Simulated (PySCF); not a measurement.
PySCF input for Al(H)(F)2(SH2) (AlF2H3S), SMILES S.[F][AlH][F] (of its parts, which are bonded in the computed structure), neutral, multiplicity 1, TDA-ωB97X/def2-SVPD. Coordinates come from a TPSSh-D3(BJ)/def2-SVP optimisation.

```python
import numpy as np
from pyscf import gto, scf, dft, tdscf

mol = gto.M(
    atom='''
    Al    0.82001435    0.46206348   -0.00000000
    H     1.02669861    2.01812414   -0.00000000
    F     1.05096214   -0.41204059    1.41650010
    F     1.05096213   -0.41204059   -1.41650010
    S    -1.71639372    0.06809762    0.00000000
    H    -1.57095204   -0.84889034    0.98558505
    H    -1.57095205   -0.84889034   -0.98558504
    ''',
    basis='def2-SVPD',
    charge=0,
    spin=0,
    symmetry=True,
    max_memory=1600,
    verbose=4,
)
mf = dft.RKS(mol, xc='wb97x').density_fit(auxbasis='def2-universal-jkfit')
mf.grids.level = 3
mf.conv_tol = 1e-9
mf.max_cycle = 100
mf.kernel()
mf.grids = dft.Grids(mol).set(level=1).build(with_non0tab=True)  # coarser grid for the response kernel
td = tdscf.TDA(mf)
td.singlet = True
td.nstates = 10
td.conv_tol = 1e-4
td.kernel(x0=td.get_init_guess(mf, 15))
td.analyze()
tt = tdscf.TDA(mf)
tt.singlet = False
tt.nstates = 4
tt.conv_tol = 1e-4
tt.kernel(x0=tt.get_init_guess(mf, 9))
tt.analyze(verbose=3)
```

It prints:

```
PySCF version 2.14.0

[INPUT] verbose = 4
[INPUT] num. atoms = 7
[INPUT] num. electrons = 50
[INPUT] charge = 0
[INPUT] spin (= nelec alpha-beta = 2S) = 0
[INPUT] symmetry True subgroup None
[INPUT] Mole.unit = angstrom
[INPUT] Symbol           X                Y                Z      unit          X                Y                Z       unit  Magmom
[INPUT]  1 Al     0.820014350000   0.462063480000   0.000000000000 AA    1.549602539713   0.873173429363   0.000000000000 Bohr   0.0
[INPUT]  2 H      1.026698610000   2.018124140000   0.000000000000 AA    1.940179185372   3.813701909973   0.000000000000 Bohr   0.0
[INPUT]  3 F      1.050962140000  -0.412040590000   1.416500100000 AA    1.986030611887  -0.778643867304   2.676797244419 Bohr   0.0
[INPUT]  4 F      1.050962130000  -0.412040590000  -1.416500100000 AA    1.986030592990  -0.778643867304  -2.676797244419 Bohr   0.0
[INPUT]  5 S     -1.716393720000   0.068097620000   0.000000000000 AA   -3.243514052723   0.128685851535   0.000000000000 Bohr   0.0
[INPUT]  6 H     -1.570952040000  -0.848890340000   0.985585050000 AA   -2.968669110427  -1.604170252389   1.862485816966 Bohr   0.0
[INPUT]  7 H     -1.570952050000  -0.848890340000  -0.985585040000 AA   -2.968669129324  -1.604170252389  -1.862485798069 Bohr   0.0

nuclear repulsion = 214.412896268851
point group symmetry = Cs
symmetry origin: [-7.55890426e-10 -3.55271368e-17  3.77945213e-10]
symmetry axis x: [ 1.00000000e+00 -1.54785222e-09  2.78398582e-09]
symmetry axis y: [-1.54785222e-09 -1.00000000e+00 -3.18660138e-10]
symmetry axis z: [-2.78398582e-09 -3.18660039e-10  1.00000000e+00]
num. orbitals of irrep A' = 73
num. orbitals of irrep A" = 48
number of shells = 51
number of NR pGTOs = 183
number of NR cGTOs = 121
basis = def2-SVPD
ecp = {}


[settings echo left out]
init E= -841.626328439093
HOMO (A') = -0.354603237420888  LUMO (A') = -0.00817618273838505  gap/eV = 9.42676
cycle= 1 E= -841.759374622412  delta_E= -0.133  |g|= 0.801  |ddm|=  2.4
HOMO (A") = -0.342513429108278  LUMO (A") = 0.0266378951587609  gap/eV = 10.04512
cycle= 2 E= -841.745662789685  delta_E= 0.0137  |g|= 0.973  |ddm|= 1.15
HOMO (A') = -0.422341619705785  LUMO (A') = 0.0378792644020578  gap/eV = 12.52325
cycle= 3 E= -841.888822198538  delta_E= -0.143  |g|= 0.0366  |ddm|= 0.515
HOMO (A') = -0.41802101035031  LUMO (A') = 0.0465200668495687  gap/eV = 12.64081
cycle= 4 E= -841.889490261186  delta_E= -0.000668  |g|= 0.0116  |ddm|= 0.0808
HOMO (A') = -0.417831358752135  LUMO (A') = 0.0465497060136864  gap/eV = 12.63645
cycle= 5 E= -841.889560336174  delta_E= -7.01e-05  |g|= 0.00269  |ddm|= 0.0273
HOMO (A') = -0.418215282867715  LUMO (A') = 0.0464381043634017  gap/eV = 12.64386
cycle= 6 E= -841.889563740718  delta_E= -3.4e-06  |g|= 0.000765  |ddm|= 0.00659
HOMO (A') = -0.41814810581073  LUMO (A') = 0.046467047098425  gap/eV = 12.64282
cycle= 7 E= -841.889564005112  delta_E= -2.64e-07  |g|= 0.000184  |ddm|= 0.00188
HOMO (A') = -0.418159149880129  LUMO (A') = 0.0464509170151897  gap/eV = 12.64268
cycle= 8 E= -841.88956402493  delta_E= -1.98e-08  |g|= 3.24e-05  |ddm|= 0.000525
HOMO (A') = -0.418159582070618  LUMO (A') = 0.046452282098258  gap/eV = 12.64273
cycle= 9 E= -841.889564025723  delta_E= -7.94e-10  |g|= 8.19e-06  |ddm|= 0.000103
HOMO (A') = -0.418160073159081  LUMO (A') = 0.0464518908514275  gap/eV = 12.64274
Extra cycle  E= -841.889564025769  delta_E= -4.57e-11  |g|= 4.62e-06  |ddm|= 2.11e-05
converged SCF energy = -841.889564025769
tot grids = 30688


******** <class 'pyscf.tdscf.rks.TDA'> for <class 'pyscf.df.df_jk.DFSymAdaptedRKS'> ********
nstates = 10 singlet
deg_eia_thresh = 1.000e-03
wfnsym = None
conv_tol = 0.0001
eigh lindep = 1e-12
eigh level_shift = 0
eigh max_cycle = 100


Excitation energies (eV)
[ 6.99790613  7.94779524  8.50637083  8.70102153  9.07384896  9.47998835
  9.51528257  9.87561481 10.05040414 10.06994196]

** Singlet excitation energies and oscillator strengths **
Excited State   1:   A"      6.99791 eV    177.17 nm  f=0.0025
      20 -> 27       -0.11140
      24 -> 27       -0.39054
      25 -> 27       -0.55759
Excited State   2:   A'      7.94780 eV    156.00 nm  f=0.1029
      24 -> 26       -0.35358
      25 -> 26       -0.55419
      25 -> 28        0.14371
Excited State   3:   A'      8.50637 eV    145.75 nm  f=0.2062
      24 -> 26        0.14364
      24 -> 28       -0.15871
      25 -> 28        0.56719
      25 -> 29       -0.10410
      25 -> 31        0.13620
      25 -> 32       -0.25695
Excited State   4:   A"      8.70102 eV    142.49 nm  f=0.0557
      24 -> 27       -0.45973
      25 -> 27        0.35877
      25 -> 30        0.25728
      25 -> 33        0.25810
Excited State   5:   A'      9.07385 eV    136.64 nm  f=0.3507
      24 -> 26        0.26816
      25 -> 26       -0.11483
      25 -> 28       -0.15243
      25 -> 29       -0.55252
      25 -> 34       -0.18358
Excited State   6:   A'      9.47999 eV    130.79 nm  f=0.2828
      24 -> 26        0.43109
      24 -> 29        0.13757
      24 -> 31        0.11477
      25 -> 26       -0.37296
      25 -> 29        0.20853
      25 -> 34        0.18958
Excited State   7:   A"      9.51528 eV    130.30 nm  f=0.0488
      19 -> 27       -0.10208
      24 -> 27        0.31600
      25 -> 27       -0.17617
      25 -> 30        0.42717
      25 -> 33        0.35970
Excited State   8:   A'      9.87561 eV    125.55 nm  f=0.1158
      24 -> 28        0.35522
      24 -> 29        0.17936
      24 -> 31        0.20404
      24 -> 32       -0.10812
      25 -> 29       -0.11752
      25 -> 31        0.40651
      25 -> 32       -0.12185
      25 -> 34       -0.16543
Excited State   9:   A'     10.05040 eV    123.36 nm  f=0.1807
      20 -> 28       -0.12505
      24 -> 26        0.12731
      24 -> 28        0.34662
      24 -> 29       -0.39335
      24 -> 35       -0.16044
      25 -> 28        0.11150
      25 -> 32        0.11828
      25 -> 34        0.20615
      25 -> 35       -0.12863
Excited State  10:   A"     10.06994 eV    123.12 nm  f=0.0019
      19 -> 27       -0.21570
      21 -> 27       -0.20176
      22 -> 26       -0.10636
      23 -> 26        0.13225
      23 -> 28        0.16474
      24 -> 30       -0.33160
      25 -> 30       -0.31536
      25 -> 33        0.27895

** Transition electric dipole moments (AU) **
state          X           Y           Z        Dip. S.      Osc.
  1        -0.0000     -0.0000      0.1206      0.0145      0.0025
  2         0.7207      0.0940      0.0000      0.5283      0.1029
  3         0.9946      0.0182     -0.0000      0.9895      0.2062
  4        -0.0000     -0.0000     -0.5112      0.2613      0.0557
  5        -0.9945     -0.7672      0.0000      1.5777      0.3507
  6         0.6753      0.8728     -0.0000      1.2178      0.2828
  7        -0.0000     -0.0000     -0.4574      0.2092      0.0488
  8         0.3692     -0.5849     -0.0000      0.4784      0.1158
  9        -0.6420      0.5670      0.0000      0.7337      0.1807
 10        -0.0000     -0.0000     -0.0882      0.0078      0.0019

** Transition velocity dipole moments (imaginary part, AU) **
state          X           Y           Z        Dip. S.      Osc.
  1         0.0000     -0.0000      0.0239      0.0006      0.0015
  2         0.2527      0.0253      0.0000      0.0645      0.1472
  3         0.2167      0.0100     -0.0000      0.0471      0.1004
  4        -0.0000     -0.0000     -0.1461      0.0213      0.0445
  5        -0.2903     -0.2295      0.0000      0.1369      0.2738
  6         0.1660      0.2489     -0.0000      0.0895      0.1713
  7        -0.0000     -0.0000     -0.1012      0.0102      0.0195
  8         0.0950     -0.2279     -0.0000      0.0610      0.1120
  9        -0.1821      0.1925      0.0000      0.0702      0.1268
 10         0.0000      0.0000      0.0194      0.0004      0.0007

** Transition magnetic dipole moments (imaginary part, AU) **
state          X           Y           Z
  1        -0.1137     -0.3127     -0.0000
  2        -0.0000     -0.0000      0.1878
  3        -0.0000      0.0000      2.0695
  4         1.1826     -0.8905     -0.0000
  5        -0.0000     -0.0000      0.2924
  6        -0.0000      0.0000      0.2263
  7         1.0397     -0.6809      0.0000
  8         0.0000      0.0000      0.3715
  9        -0.0000      0.0000     -0.4438
 10         0.8234      0.4126     -0.0000


******** <class 'pyscf.tdscf.rks.TDA'> for <class 'pyscf.df.df_jk.DFSymAdaptedRKS'> ********
nstates = 4 triplet
deg_eia_thresh = 1.000e-03
wfnsym = None
conv_tol = 0.0001
eigh lindep = 1e-12
eigh level_shift = 0
eigh max_cycle = 100


Excitation energies (eV)
[6.58787589 7.27761145 7.7514073  8.08342955]

** Triplet excitation energies and oscillator strengths **
Excited State   1:   A"      6.58788 eV    188.20 nm  f=0.0000
Excited State   2:   A'      7.27761 eV    170.36 nm  f=0.0000
Excited State   3:   A'      7.75141 eV    159.95 nm  f=0.0000
Excited State   4:   A'      8.08343 eV    153.38 nm  f=0.0000
```

The run converged.

Cost: roughly 2.1 core-minutes.
